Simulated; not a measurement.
`FC(F)[SiH3]` + `[OH][SnH3]` → `[SiH3][O][SnH3]` + `FCF` at 700 K and 1 bar (ligand exchange at the Si–C bond).

Calculated with an electronic-structure code (gas phase, PBE0-D4/def2-TZVP geometries, no zero-point term in ΔE). CCSD(T)/CBS adds triple-zeta CCSD(T) − MP2 to the extrapolated MP2 energy (def2 sets, frozen cores). This one scheme is used for every species. def2 core potentials past Kr. For Sn outer-core shells are correlated without core-valence functions, which leaves a few kJ/mol of doubt a bond.

| species | CCSD(T)/CBS energy (Eh) | H − E (kJ/mol) | S (J/(mol·K)) |
| --- | --- | --- | --- |
| `FC(F)[SiH3]` | -529.09339 | 183.8 | 398.7 |
| `[OH][SnH3]` | -291.59405 | 135.8 | 359.4 |
| `[SiH3][O][SnH3]` | -581.91447 | 201.4 | 473.9 |
| `FCF` | -238.82660 | 120.2 | 293.9 |

H − E and S are ideal-gas, rigid-rotor, harmonic terms from PBE0-D4/def2-TZVP. 1 Eh = 2625.50 kJ/mol, R = 8.31446 J/(mol·K).

Q: By hand: ΔE, ΔH, ΔS and ΔG.

A: ΔE = (-581.91447) + (-238.82660) − (-529.09339) − (-291.59405) = -0.05363 Eh = -140.8 kJ/mol. Δ(H − E) = 201.4 + 120.2 − 183.8 − 135.8 = 2.0, so ΔH = -138.8 kJ/mol. ΔS = 473.9 + 293.9 − 398.7 − 359.4 = 9.7 J/(mol·K). ΔG = -138.8 − 700 × (9.7)/1000 = -145.6 kJ/mol.

Q: By hand: the equilibrium constant, and the temperature at which ΔG would vanish if ΔH and ΔS stayed fixed.

A: log₁₀ K = −ΔG/(RT ln 10) = 10.9. ΔH and −TΔS have one sign here, so there is no such temperature.

The number of gas molecules stays the same, so ΔS is small and ΔH decides. A doubt of 5 kJ/mol in ΔE shifts log₁₀ K by 0.4 here. Modes under 60 cm⁻¹, often nearly free rotors, make the harmonic entropy too high. These are equilibria of isolated gas molecules and say nothing of rates. Largest T1 diagnostic: 0.014 (customary marks: 0.02 for closed shells, 0.045 for open ones).

Wall-clock times of runs on species here (5 to 9 atoms): PBE0-D4/def2-TZVP relaxation (4 runs), 2.4 to 27 s each; PBE0-D4/def2-TZVP vibrational analysis (4 runs), 7 s to 1.7 min each. They ran on 2 to 4 threads of AMD EPYC 7B13 or Arm Neoverse V1 (where recorded). Some hosts were shared, and the program was a development build.
